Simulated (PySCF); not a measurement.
A mixed set of molecules.

All values: PBE0/def2-SVPD (PySCF) at GFN2-xTB geometries, gas phase, one conformer each. Core orbitals are frozen in the response; Δα² is half the sum of the squared differences of the principal polarisabilities.

Problem. Rank by HOMO–LUMO gap, lowest first.
A. `C/C=C(/C)C=O`
B. `F[C@H]1C[Si@H](C[SiH3])C1`
C. `COc1ccn(C)n1`
D. `COCc1c[nH]cn1`
E. `CCCC1=NC=NO1`

Solution. A (5.56 eV), C (6.80 eV), D (7.09 eV), E (7.55 eV), B (8.15 eV).

Problem. Rank by polarisability anisotropy Δα, highest first.
A. `[OH:1][C@H:2]1[CH:3]=[CH:4][CH2:5][CH2:6]1` with H–O1–C2–C3 56°, O1–C2–C3–C4 127°, C3–C4–C5–C6 -9°, C4–C5–C6–C2 14°, O1–C2–C6–C5 -135°
B. `[CH3:1][O:2][CH2:3][c:4]1[cH:5][nH:6][cH:7][n:8]1` with C1–O2–C3–C4 68°, O2–C3–C4–C5 66°
C. `[CH3:1][O:2][c:3]1[cH:4][cH:5][n:6]([CH3:7])[n:8]1` with C1–O2–C3–C4 180°
D. `[F:1][C@H:2]1[CH2:3][Si@H:4]([CH2:5][SiH3:6])[CH2:7]1` with C3–Si4–C5–Si6 73°, F1–C2–C3–Si4 130°, C2–C3–Si4–C5 104°, C3–Si4–C7–C2 8°, F1–C2–C7–Si4 -130°

Solution. C (5.73 Å³), D (4.81 Å³), B (3.73 Å³), A (3.03 Å³).

Problem. Rank by dipole moment, highest first.
A. `[CH3:1][O:2][CH2:3][c:4]1[cH:5][nH:6][cH:7][n:8]1` with C1–O2–C3–C4 68°, O2–C3–C4–C5 66°
B. `[CH3:1]/[CH:2]=[C:3](/[CH3:4])[CH:5]=[O:6]` with C2–C3–C5–O6 -7°
C. `[CH3:1][CH2:2][CH2:3][c:4]1[n:5][cH:6][n:7][o:8]1` with C1–C2–C3–C4 64°, C2–C3–C4–N5 -115°
D. `[OH:1][C@H:2]1[CH:3]=[CH:4][CH2:5][CH2:6]1` with H–O1–C2–C3 56°, O1–C2–C3–C4 127°, C3–C4–C5–C6 -9°, C4–C5–C6–C2 14°, O1–C2–C6–C5 -135°

Solution. A (3.73 D), B (2.81 D), C (2.14 D), D (1.50 D).

All values together:

```csv
SMILES,formula,μ (D),HOMO (eV),LUMO (eV),α (Å³),Δα (Å³),electrons,α per electron (Å³)
CCCc1ncno1,C5H8N2O,2.14,-8.28,-0.73,10.71,3.72,60,0.179
C/C=C(/C)C=O,C5H8O,2.81,-7.29,-1.74,9.65,4.70,46,0.210
O[C@H]1C=CCC1,C5H8O,1.50,-7.27,0.25,9.07,3.03,46,0.197
F[C@H]1C[Si@H](C[SiH3])C1,C4H11FSi2,2.25,-7.97,0.18,14.81,4.81,72,0.206
COc1ccn(C)n1,C5H8N2O,2.21,-6.28,0.51,11.41,5.73,60,0.190
COCc1c[nH]cn1,C5H8N2O,3.73,-6.70,0.39,11.15,3.73,60,0.186
```

Conformers: `[CH3:1][CH2:2][CH2:3][c:4]1[n:5][cH:6][n:7][o:8]1` with C1–C2–C3–C4 64°, C2–C3–C4–N5 -115°; `[CH3:1]/[CH:2]=[C:3](/[CH3:4])[CH:5]=[O:6]` with C2–C3–C5–O6 -7°; `[OH:1][C@H:2]1[CH:3]=[CH:4][CH2:5][CH2:6]1` with H–O1–C2–C3 56°, O1–C2–C3–C4 127°, C3–C4–C5–C6 -9°, C4–C5–C6–C2 14°, O1–C2–C6–C5 -135°; `[F:1][C@H:2]1[CH2:3][Si@H:4]([CH2:5][SiH3:6])[CH2:7]1` with C3–Si4–C5–Si6 73°, F1–C2–C3–Si4 130°, C2–C3–Si4–C5 104°, C3–Si4–C7–C2 8°, F1–C2–C7–Si4 -130°; `[CH3:1][O:2][c:3]1[cH:4][cH:5][n:6]([CH3:7])[n:8]1` with C1–O2–C3–C4 180°; `[CH3:1][O:2][CH2:3][c:4]1[cH:5][nH:6][cH:7][n:8]1` with C1–O2–C3–C4 68°, O2–C3–C4–C5 66°.

Problem. How closely does the mean polarisability follow the number of electrons in this set?

Solution. The correlation coefficient is 0.94; α per electron runs from 0.179 to 0.210 Å³.

Time and hardware: 6 timed runs behind this (TDDFT PBE0/def2-SVPD; inputs of 14 to 18 atoms) took 21 s to 1.7 min of wall time each (median 39 s), on one thread of various Arm Neoverse and Intel Xeon processors (where recorded). Some hosts were shared with other jobs.
